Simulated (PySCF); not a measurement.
# Ions at one geometry of [La(ox)]+

PySCF 2.14.0, RKS PBE0, La def2-SVP with ECP46, O def2-SVP, C def2-SVP; non-relativistic Hamiltonian with scalar-relativistic core potentials where named; density fitting; no spin-orbit coupling; singlets restricted, open shells unrestricted. The geometry is relaxed for charge +1, singlet, vacuum:

```xyz
7

La    0.0000    0.0000   -0.9132
O     1.2725    0.0000    0.7933
O    -1.2725    0.0000    0.7933
C     0.7850    0.0000    2.0685
C    -0.7850    0.0000    2.0685
O     1.4353    0.0000    3.0521
O    -1.4353    0.0000    3.0521
```

Energies count from the relaxed state; an electron taken off or put on is at rest in vacuum. Charges and spins are Mulliken's.

```
                     state  energy (eV)  spin squared  charge on La1 (e)  spin on La1 (e)  dipole about the centre of mass (D)
charge +1, singlet, vacuum         0.00          0.00               1.53             0.00                                12.93
charge +2, doublet, vacuum        13.86          0.76               1.84             0.00                                 6.52
```

Q: What does the state charge 0, doublet, vacuum give?

A: energy (eV) -6.05, spin squared 0.75, charge on La1 (e) 0.74, spin on La1 (e) 1.03, dipole about the centre of mass (D) 9.09.

With an electron taken off (doublet) the charges change, summed by element, by La +0.31 e, O +0.49 e, C +0.20 e. The vertical ionisation energy is 13.86 eV, against −ε(HOMO) = 11.73 eV of the relaxed state. The level lies 2.1 eV too high, as is usual for semilocal functionals and global hybrids, which keep a self-interaction error.

With an electron put on (doublet) the charges change, summed by element, by La -0.79 e, O -0.19 e, C -0.02 e. The vertical electron affinity is 6.05 eV, against −ε(LUMO) = 7.56 eV of the relaxed state.

Open shells may have lower solutions than those found.

Run times: 4 timed runs behind this (inputs of 7 atoms) needed 4.5 to 39 s of wall time each, on 2 threads of Intel Xeon 6975P-C (Granite Rapids). The hosts were shared with other jobs.
